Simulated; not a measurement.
Q: Sg V, configuration [Rn] 5f14 6d2 (the NIST ground configuration). All-electron calculation, Dirac Kohn-Sham, PBE, spin-unpolarised, spherical densities, finite nucleus; open shells are shared between the two j in proportion to 2j + 1; Fermi nuclear charge, rms radius 5.97 fm (estimated from 0.836 A^(1/3) + 0.57 fm). Program: a radial shooting solver on a logarithmic mesh with Libxc functionals. Some entries of the table are withheld. Estimate them.

| orbital | occ. | eigenvalue (hartree) | <r^2> (bohr^2) |
|---|---|---|---|
| 1s1/2 | 2 | -6069.415 | 0.0001705 |
| 2s1/2 | 2 | -1202.155 | 0.002446 |
| 2p1/2 | 2 | -1167.948 | (1) |
| 2p3/2 | 4 | -875.0293 | (2) |
| 3s1/2 | 2 | -317.8455 | 0.01601 |
| 3p1/2 | 2 | -301.4767 | 0.01410 |
| 3p3/2 | 4 | -231.5558 | 0.02008 |
| 3d3/2 | 4 | (3) | 0.01479 |
| 3d5/2 | 6 | (4) | 0.01633 |
| 4s1/2 | 2 | -88.72864 | 0.07237 |
| 4p1/2 | 2 | (5) | 0.07072 |
| 4p3/2 | 4 | (6) | 0.09542 |
| 4d3/2 | 4 | (7) | 0.09162 |
| 4d5/2 | 6 | (8) | 0.09888 |
| 4f5/2 | 6 | -29.69714 | (9) |
| 4f7/2 | 8 | -28.74489 | (10) |
| 5s1/2 | 2 | -22.62243 | 0.2874 |
| 5p1/2 | 2 | -19.24827 | 0.3018 |
| 5p3/2 | 4 | -13.94352 | 0.4067 |
| 5d3/2 | 4 | -9.01897 | 0.4750 |
| 5d5/2 | 6 | -8.24804 | 0.5154 |
| 6s1/2 | 2 | -4.79202 | 1.302 |
| 6p1/2 | 2 | -3.69204 | 1.542 |
| 6p3/2 | 4 | -2.74513 | 2.223 |
| 5f5/2 | 6 | -2.64480 | 0.8496 |
| 5f7/2 | 8 | -2.50800 | 0.8969 |
| 6d3/2 | 0.8 | (11) | 3.824 |
| 6d5/2 | 1.2 | (12) | 4.198 |

A: 
(1) 2p1/2 <r^2> (bohr^2): 0.001613
(2) 2p3/2 <r^2> (bohr^2): 0.002764
(3) 3d3/2 eigenvalue (hartree): -205.8960
(4) 3d5/2 eigenvalue (hartree): -193.1491
(5) 4p1/2 eigenvalue (hartree): -80.89516
(6) 4p3/2 eigenvalue (hartree): -61.42673
(7) 4d3/2 eigenvalue (hartree): -49.16222
(8) 4d5/2 eigenvalue (hartree): -45.84355
(9) 4f5/2 <r^2> (bohr^2): 0.08676
(10) 4f7/2 <r^2> (bohr^2): 0.09001
(11) 6d3/2 eigenvalue (hartree): -1.51980
(12) 6d5/2 eigenvalue (hartree): -1.44170

Cost: the calculation behind this took 0.21 s of wall time on one thread (processor not recorded).
